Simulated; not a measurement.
The numbers below are computed, except where a source is named.
C4+, 2 electrons, occupied as 1s1.75 2s0.25 (fractional occupations, a model configuration). Code: a radial shooting solver on a logarithmic mesh with Libxc functionals. Model: scalar-relativistic Kohn-Sham, Wu-Cohen GGA, spin-polarised, spherical densities, point nucleus; open shells are filled with parallel spins first.

Unscreened Slater integrals over Kohn-Sham orbitals (eV). They are taken over the spin-up orbitals. Empty in this configuration: 2p.

F0(2s,2s): 20.701
F0(2s,1s): 28.936
G0(2s,1s): 2.6816
F0(2s,2p): 21.697
G1(2s,2p): 12.787
F0(1s,1s): 97.021
F0(1s,2p): 31.625
G1(1s,2p): 4.9906
F0(2p,2p): 23.217
F2(2p,2p): 11.097

Timing: the run behind this took 0.15 s of wall time on one thread (processor not recorded).
